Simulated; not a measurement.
**Energy profile**

The step: C₂H₆AlClO ([CH3][O][Al]([CH3])[Cl]) → CH₂O ([CH2][O]) + AlCl + CH₄; bonds formed: C2–H5; bonds broken: Al1–C2, Al1–O3, C4–H5 (atoms numbered as in the saddle structure below).

Al1  (-0.507, 1.114, 1.013)
C2  (1.258, -0.374, 0.479)
O3  (-1.188, 1.324, -0.654)
C4  (-0.883, 0.201, -1.273)
H5  (0.293, -0.228, -0.338)
Cl6  (-1.810, -0.026, 2.273)
H7  (2.076, 0.327, 0.346)
H8  (1.151, -0.648, 1.529)
H9  (1.502, -1.306, -0.042)
H10  (-1.525, -0.668, -1.104)
H11  (-0.366, 0.284, -2.230)
(Å)

Electronic energies by CCSD(T) at an estimated basis limit (MP2 extrapolated from triple and quadruple zeta, plus CCSD(T) − MP2 in triple zeta), on PBE0-D4/def2-TZVP structures; C2H6AlClO, singlet; no counterpoise correction. Basis: def2-TZVPP and def2-QZVPP; cores frozen in the correlated methods. Extrapolation: Hartree–Fock as exp(−7.88 √X), correlation as X^−2.97.

(1) Give the profile in kJ/mol, counted from the start structure. (An estimate is asked for; the value comes from the calculation.)

The T1 diagnostic stays at or below 0.018. The restricted Hartree–Fock reference is unstable towards an unrestricted one at one or more of these structures. The program raised a doubt about the electronic state. A large double-excitation amplitude points to some diradical character; no triplet was computed.

Results:

(1) Computed:
```csv
point,kJ/mol
start structure,0.0
saddle,385.1
end structure,259.3
"separated: AlCl (linked as [Al][Cl]; Al1, Cl6; singlet) + CH4 (C2, H5, H7, H8, H9; singlet) + CH2O (linked as [CH2][O]; O3, C4, H10, H11; singlet)",295.2
```

For scale, one of the runs: CCSD(T)/def2-TZVPP, 261 basis functions, launched by `dft run in.yaml --threads 8 --pin off --events-out ev --progress --plain --max-ram 19148MiB`. Time: 47 s of wall clock on 8 CPU threads of an Intel Xeon 6975P-C; the host was shared. Peak host memory: 6.8 GiB.
